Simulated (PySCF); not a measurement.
Cl4Se, singlet, geometry from GFN2-xTB.

Input for PySCF:
```python
from pyscf import gto, scf, dft

mol = gto.M(
    atom='''
Se   -0.003007    0.004701    0.442483
Cl    1.061722   -1.326566   -0.820968
Cl    1.812304    1.458836    0.396540
Cl   -1.050276    1.308670   -0.863321
Cl   -1.817736   -1.450343    0.402783
''',
    basis='sto-3g',
    charge=0,
    spin=0,
    verbose=4,
)

mf = dft.RKS(mol)
mf.xc = 'm062x'
mf.kernel()
mf.analyze()
```

**Question.** What is the computed number of basis functions (M062X/STO-3G (PySCF))?

**Answer.** 54

**Question.** Predict the HOMO energy from M062X/STO-3G.

**Answer.** -7.19 eV

**Question.** Estimate the total energy that M062X/STO-3G returns for this input.

**Answer.** -4195.6537 Eh
